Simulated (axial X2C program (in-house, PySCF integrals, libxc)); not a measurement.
## Photoelectron levels of DsCl⁻ by EOM-IP-CCSD

Computed with an in-house all-electron X2C program for linear molecules (integrals from PySCF): two-component X2C with atomic mean-field Coulomb and Gaunt terms, Gaussian nuclei, basis Ds dyall-acv3z, Cl dyall-av3z with contracted cores.

R = 2.459 Å (near the PBE0 minimum at charge -1 of the determinant lowest at the starting distance; the state shown can have its own minimum elsewhere, which is not the closed-shell reference).

Hartree–Fock spinors of DsCl⁻ (one of each Kramers pair; a window near the gap, which can cut inner shells):

```tsv
ω	occupied	ε (eV)	character
1/2	yes	-7.43	55% Cl p, 32% Ds d, 9% Ds s
3/2	yes	-6.17	64% Ds d, 32% Cl p
1/2	yes	-5.95	51% Cl p, 33% Ds d, 9% Ds s
5/2	yes	-3.75	100% Ds d
1/2	yes	-3.71	50% Ds s, 18% Cl p, 15% Ds p
3/2	yes	-3.66	85% Ds d, 11% Cl p
1/2	no	2.07	99% Ds p
1/2	no	2.11	100% Ds p
3/2	no	2.11	100% Ds p
1/2	no	4.21	90% Ds s, 4% Ds p, 4% Cl p
1/2	no	4.89	78% Ds p, 13% Cl p, 5% Ds d
1/2	no	4.95	83% Ds p, 9% Cl p, 6% Ds d
```

Vertical detachment energies of DsCl⁻ to the states of DsCl:

```json
{"Ω of DsCl": "3/2", "vertical detachment energy (eV)": "3.040", "above lowest (cm⁻¹)": "0", "ionised spinor": "59% Ds dπ, 26% Ds dδ, 10% Cl pπ", "one-hole weight": "0.91"}
{"Ω of DsCl": "5/2", "vertical detachment energy (eV)": "3.057", "above lowest (cm⁻¹)": "140", "ionised spinor": "100% Ds dδ", "one-hole weight": "0.90"}
```

**Question.** How far does the lowest EOM-IP-CCSD energy lie from the Koopmans value −ε of the highest filled spinor?

**Answer.** 3.040 eV against 3.66 eV, a shift of -0.62 eV: relaxation of the final state lowers the energy and the loss of correlation raises it.

This point took 24 s on 1 thread of Intel(R) Xeon(R) Processor @ 2.30GHz, on a shared host.

Reference electrons by ω block (each with its −ω partner): 1/2: 35, 3/2: 19, 5/2: 8, 7/2: 2. 18 electrons of DsCl⁻ correlated (inner shells frozen), 94 natural virtual spinors (a truncated set); levels can be off by some tenths of an eV. Roots sought by Ω: (1/2: 4, 3/2: 3, 5/2: 1); the list ends where they run out and leaves out roots under 60 % one-particle weight. The solver can skip a root, and states that need a further excitation, which the method places far too high, are missing though they may lie low or lowest. T1 of the reference 0.026 (Lee–Taylor). Number of frozen shells: Ds 6 s, 5 p, 3 d, 2 f; Cl 2 s, 1 p. The closed-shell reference lies 0.18 eV above the lowest PBE0 determinant. Large amplitudes in the reference (orbital relaxation or multireference character) lower the reliability.
